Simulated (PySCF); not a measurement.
**Mayer bond orders and bond lengths**

Cu(py)(NH2), C5H7CuN2 (singlet state).
Structure used (PBE0-D3(BJ)/def2-SVP), in Å, numbered top down from 1:
```xyz
15
C5H7CuN2 angstrom
Cu    -0.1195   -0.0200   -2.1445
N     -0.0720   -0.0019   -0.2391
C      0.0111    1.1547    0.4391
C      0.0733    1.2072    1.8255
C      0.0479    0.0162    2.5478
C     -0.0410   -1.1841    1.8461
C     -0.0985   -1.1494    0.4590
H      0.0283    2.0670   -0.1617
H      0.1400    2.1746    2.3265
H      0.0967    0.0230    3.6390
H     -0.0658   -2.1445    2.3638
H     -0.1678   -2.0692   -0.1262
N     -0.2579   -0.0346   -3.9569
H      0.2332    0.7492   -4.3914
H      0.1591   -0.8645   -4.3831
```

Bond orders from the PBE0/pcSseg-1 (pcSseg-2 on Cu) density (PySCF). Geometry: PBE0-D3(BJ)/def2-SVP; no solvent, vibrations or thermal averaging.

(1) Set the Mayer orders of the bonds beside their lengths.

Answers

(1) 
```csv
bond,length (Å),Mayer order
Cu1–N2,1.906,0.272
Cu1–N13,1.818,0.946
N2–C3,1.343,1.302
N2–C7,1.343,1.302
C3–C4,1.389,1.421
C3–H8,1.092,0.963
C4–C5,1.393,1.410
C4–H9,1.091,0.960
C5–C6,1.393,1.410
C5–H10,1.092,0.970
C6–C7,1.389,1.421
C6–H11,1.091,0.960
C7–H12,1.092,0.963
N13–H14,1.022,0.943
N13–H15,1.022,0.944
```

By pair of heavy elements: Cu–N: lowest Cu1–N2 (0.272, 1.906 Å), highest Cu1–N13 (0.946, 1.818 Å). C–N: all 2 within 0.02 of one another (1.302 to 1.302). C–C: all 4 within 0.02 of one another (1.410 to 1.421).

Sum the orders of all bonds at each heavy atom with more than one neighbour.

Cu1 1.218, N2 2.876, C3 3.686, C4 3.791, C5 3.790, C6 3.791, C7 3.686, N13 2.833. Orders between atoms that aren't bonded are not in these sums.

Mayer orders depend on the basis set.

Cost: the PBE0/pcSseg-1 Cu:pcSseg-2 NMR shielding run behind this (15 atoms in its input) took 67 s on one thread of Arm Neoverse V1, with a peak memory of 1.2 GiB. The host was shared with other jobs.
